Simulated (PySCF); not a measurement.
# U⁵⁷⁺: ionisation energy

U⁵⁷⁺ [Ar] 3d10 4s2 4p5 [4p1/2^2 4p3/2^3, M_J = 3/2] → U⁵⁸⁺ [Ar] 3d10 4s2 4p4 [4p1/2^2 4p3/2^2, M_J = 2], as a difference of total energies. Calculation: PySCF 2.14, in an even-tempered Gaussian basis (16 s from 9.6 bohr⁻², ratio 2.8; 14 p from 12 bohr⁻², ratio 2.8; 8 d from 22 bohr⁻², ratio 2.8; 4 f from 55 bohr⁻², ratio 3); the two-component X2C-1e Hamiltonian. Correlated levels: [Ne] frozen; the 78 highest virtual spinors dropped. "Screened" scales the spin-orbit matrix elements by Boettger's factors to mimic the two-electron term; Breit and QED terms are absent.

| method | ionisation energy (eV) |
| --- | --- |
| GHF (spin-free) | 3745.0 |
| GMP2 (spin-free) | 3746.4 |
| GHF (screened spin-orbit) | 3663.7 |
| GMP2 (screened spin-orbit) | 3665.2 |

Breit and QED terms and the two-electron picture change are absent.

The spin-free rows relax to the high-spin LS determinant and lack the spin-orbit shift.

The labels give the starting determinants; with spin-orbit coupling the two ends relaxed to ⟨J²⟩ = 3.75, ⟨L²⟩ = 2.19, ⟨S²⟩ = 0.94 and ⟨J²⟩ = 6.00, ⟨L²⟩ = 3.44, ⟨S²⟩ = 1.52.

For comparison: 3675 ± 6 eV (theoretical estimate listed by NIST; NIST Atomic Spectra Database, ionization energies).
